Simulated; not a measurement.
The numbers below are computed, except where a source is named.
Q: Coherent X-ray form factor from a spherical all-electron density. Code: a radial shooting solver on a logarithmic mesh with Libxc functionals. Model: non-relativistic Kohn-Sham, LB94 model potential, spin-polarised, spherical densities, point nucleus.

sin(theta)/lambda (1/angstrom),f0 (electrons)
0.05,63.864
0.1,63.458
0.15,62.794
0.2,61.885
0.25,60.755
0.3,59.426
0.4,56.289
0.5,52.711
0.6,48.917
0.8,41.388
1,34.644
1.25,27.771
1.5,22.607
2,16.387

The species is in the configuration that NIST lists as its ground one. Which atom or ion scatters so?

A: The protactinium ion Pa27+, [Kr] 4d10 4f14 5s2 5p2. Extrapolating in s^2 from the first two rows gives f0(0) = 64.0, near the electron count 64; among species with that count, the fall with angle is slower the higher Z, and the table is that of Z = 91; from so few rows the species is fixed only to a neighbour or two.

Run time: the run behind this took 0.21 s of wall time on one thread (processor not recorded).
